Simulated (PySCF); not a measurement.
CuI (SMILES [Cu][I]), singlet, at a GFN2-xTB geometry (such geometries of metal compounds can be far from the true shape) (core potentials on I).

PySCF was given this input:
```python
from pyscf import gto, scf, dft

mol = gto.Mole()
mol.atom = '''
    Cu   -0.000000   -0.000000   -1.554080
    I     0.000000    0.000000    0.850346
'''
mol.basis = 'def2-tzvp'
mol.ecp = {'I': 'def2-tzvp'}
mol.charge = 0
mol.spin = 0
mol.verbose = 3
mol.build()

mf = dft.RKS(mol)
mf.xc = 'scan'
mf = mf.density_fit(auxbasis='def2-universal-jkfit')
mf.kernel()
```

**Question.** Predict the HOMO-LUMO gap from DF-SCAN/def2-TZVP run with PySCF.

**Answer.** 2.31 eV

**Question.** What dipole moment does DF-SCAN/def2-TZVP give?

**Answer.** 4.27 D

**Question.** Give the Mulliken (on the basis functions themselves) charges in atom order at the level DF-SCAN/def2-TZVP.

**Answer.** Cu1 0.25, I2 -0.25
